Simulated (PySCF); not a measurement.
A GIAO shielding run with PySCF 2.14.0 with density-fitted response routines (density fitting, non-relativistic, gas phase) on `InChI=1S/C6H11N/c1-2-6-3-4-7-5-6/h2,7H,3-5H2,1H3/b6-2-`:

```
$ OMP_NUM_THREADS=1 python probes_run.py task.json out

{"job": {"kind": "nmr", "xc": "PBE0", "basis": "pcSseg-1"}, "charge": 0, "multiplicity": 1}
C      2.607703     0.056077    -0.508295
C      1.256271     0.625413    -0.794207
C      0.109106     0.183922    -0.304806
C     -1.249083     0.772422    -0.585732
C     -2.104564     0.195226     0.541173
N     -1.532155    -1.126963     0.717490
C     -0.087677    -0.965820     0.651094
H      2.546938    -0.800961     0.155567
H      3.240628     0.813415    -0.045005
H      3.089725    -0.251381    -1.436112
H      1.247237     1.477138    -1.462442
H     -1.242174     1.861215    -0.600942
H     -1.612711     0.412366    -1.550526
H     -2.013175     0.829536     1.441150
H     -3.161271     0.112487     0.280588
H     -1.836041    -1.576527     1.573664
H      0.364874    -1.893654     0.289469
H      0.367609    -0.717593     1.626218
```

Hardware: 1 thread of an Intel Xeon, shared host. The job also computes population analyses, field gradients, ring-centre shieldings.

Problem. How large is the calculation?

Solution. 54 electrons, 174 basis functions and 892 auxiliary functions.

Problem. How long does it take, and how much memory does it need?

Solution. 75 s of wall time, with 13 SCF cycles and 4 response iterations; peak memory 0.78 GiB. Times on a shared host scatter by some tens of per cent.
